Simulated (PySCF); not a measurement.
Geometries of 2 isomers of C5H8O2, from PBE0-D3(BJ)/def2-SVP geometry optimisation, gas phase in PySCF. One conformer each, no zero-point energy, no frequencies.

Task: Which isomer lies lower at this level?
A.
```xyz
15
angstrom
C      2.700    0.285    0.414
O      1.459   -0.377    0.579
C      0.410    0.200   -0.019
O      0.492    1.218   -0.660
C     -0.839   -0.567    0.207
C     -1.843   -0.583   -0.921
C     -2.121    0.225    0.293
H      2.673    1.288    0.866
H      3.451   -0.336    0.916
H      2.948    0.396   -0.652
H     -0.732   -1.459    0.826
H     -2.395   -1.512   -1.080
H     -1.552   -0.046   -1.828
H     -2.873   -0.126    1.003
H     -2.019    1.310    0.210
```
B.
```xyz
15
angstrom
C      2.519   -0.404   -0.394
C      1.235    0.354   -0.212
O      1.240    1.597   -0.273
C      0.019   -0.377    0.023
C     -1.161    0.316    0.179
C     -2.478   -0.336    0.421
O     -1.199    1.621    0.121
H      3.356    0.301   -0.476
H      2.466   -1.017   -1.308
H      2.687   -1.091    0.448
H      0.026   -1.465    0.076
H     -3.173   -0.071   -0.390
H     -2.913    0.051    1.355
H     -2.389   -1.427    0.483
H     -0.230    1.903   -0.050
```

Result: B. That is `CC(=O)/C=C(/C)O`, 15.5 kcal/mol below the other.

```
         SMILES                            atoms numbered as above      E (Eh)  relative (kcal/mol)  relative (kJ/mol)  dipole (D)
CC(=O)/C=C(/C)O  [CH3:1][C:2](=[O:3])/[CH:4]=[C:5](/[CH3:6])[OH:7]  -345.16940                  0.0                0.0        2.93
   COC(=O)C1CC1    [CH3:1][O:2][C:3](=[O:4])[CH:5]1[CH2:6][CH2:7]1  -345.14467                 15.5               64.9        1.56
```

As drawn, the lower has an O–H bond, a C=C–OH unit and a C=C bond outside aromatic rings, which the higher lacks; the higher has a three-membered ring and a C(=O)–O unit, which the lower lacks.

Cost: of two timed runs behind this (PBE0-D3(BJ)/def2-SVP geometry optimisation; inputs of 15 atoms), the shorter took 69 s of wall time and the longer 1.9 min, on one thread of Arm Neoverse V1 (where recorded). Some hosts were shared with other jobs, which can slow a run.
